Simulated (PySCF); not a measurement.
# [ThF2]2+ at several levels of theory

Computed with PySCF 2.14.0 (density fitting, no spin-orbit coupling) at the geometry relaxed with PBE0:

```xyz
3
[ThF2]2+ (singlet)
Th    0.0000    0.0000   -0.2959
F     1.6008    0.0000    0.8259
F    -1.6008    0.0000    0.8259
```

```json
{"level": "PBE0", "basis": "Th Stuttgart RSC 1997 with ECP60, F def2-SVP", "state": "singlet", "HOMO (eV)": "-23.86", "gap (eV)": "9.31", "charge on Th1 (e)": "2.46", "population of f-type functions on Th1 (core shells left out)": "0.59", "dipole about the centre of mass (D)": "4.82", "largest force component (eV/Å)": "0.00"}
{"level": "TPSS", "basis": "the same", "state": "singlet", "HOMO (eV)": "-22.14", "gap (eV)": "6.25", "charge on Th1 (e)": "2.36", "population of f-type functions on Th1 (core shells left out)": "0.66", "dipole about the centre of mass (D)": "4.43", "largest force component (eV/Å)": "0.50"}
{"level": "PBE0", "basis": "Th Stuttgart RSC 1997 with ECP60, F def2-TZVP", "state": "singlet", "HOMO (eV)": "-23.70", "gap (eV)": "9.27", "charge on Th1 (e)": "2.54", "population of f-type functions on Th1 (core shells left out)": "0.57", "dipole about the centre of mass (D)": "4.66", "largest force component (eV/Å)": "0.42"}
```

Charges are Mulliken's, which hang on the basis. The relaxation used the grid (50, 194), these runs (75, 302) or, all-electron (x2c bases, spin-free X2C Hamiltonian), (99, 590).

Q: What does B3LYP with Th Stuttgart RSC 1997 with ECP60, F def2-SVP give here?

A: state singlet, HOMO (eV) -23.54, gap (eV) 8.62, charge on Th1 (e) 2.42, population of f-type functions on Th1 (core shells left out) 0.61, dipole about the centre of mass (D) 4.77, largest force component (eV/Å) 0.57. Time: 3.7 s on 2 threads of Arm Neoverse V2 (shared host), from an already converged density.

In the first row's basis the gap widens with exact exchange: 6.2 eV for TPSS (none); 8.6 to 9.3 eV for B3LYP, PBE0 (a fixed share).

No other spin state of this charge was computed.
